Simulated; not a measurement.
Reaction (ligand exchange at the Si–O bond): `FC(F)(F)O[SiH3]` + `[OH][SnH2][OH]` → `[OH][SnH2][O][SiH3]` + `OC(F)(F)F`

Gas-phase electronic energies from the program, PBE0-D4/def2-TZVP geometries. CBS: MP2 limit from def2 TZ/QZ plus the TZ coupled-cluster correction, frozen cores. Functionals use def2-TZVPP. HSE06 is defined as in plane-wave codes. Elements past krypton have def2 core potentials. For Sn outer-core shells are correlated without core-valence functions, which leaves a few kJ/mol of doubt a bond. Each species was taken in one conformer, which may not be the lowest.

| level | ΔE (kcal/mol) | difference from CCSD(T)/CBS |
| --- | --- | --- |
| LDA (SPW92) | -3.7 | 1.2 |
| PBE-D4 | -3.9 | 1.0 |
| BLYP-D4 | -3.6 | 1.3 |
| revPBE | -3.8 | 1.1 |
| r2SCAN | -4.4 | 0.5 |
| HSE06 | -4.6 | 0.3 |
| CCSD/def2-SVP | -6.8 | -1.9 |
| CCSD(T)/def2-SVP | -6.7 | -1.8 |
| HF/def2-TZVPP | -6.1 | -1.2 |
| CCSD(T)/def2-TZVPP | -5.1 | -0.2 |
| CCSD(T)/CBS | -4.9 | 0 |

Largest T1 diagnostic among the species: 0.014.

At CCSD(T), def2-SVP lies −1.8 kcal/mol from the extrapolated value and def2-TZVPP −0.2 kcal/mol. From BLYP to BHLYP (50 % exact exchange), in def2-TZVPP and without D4, ΔE moves by −1.5 kcal/mol.

CCSD(T)/CBS has its own doubt, a few kJ/mol and more with outer-core shells, so smaller differences from it don't rank the levels.

Wall-clock times of runs on species here (6 to 10 atoms): PBE-D4/def2-TZVPP single point (4 runs), 1.1 to 2.4 s each; CCSD(T)/def2-TZVPP single point (4 runs), 26 s to 3.4 min each. They ran on 2 to 4 threads of Arm Neoverse V1 or Arm Neoverse V2 (where recorded). Some hosts were shared, so the times are rough. The program was a development build.
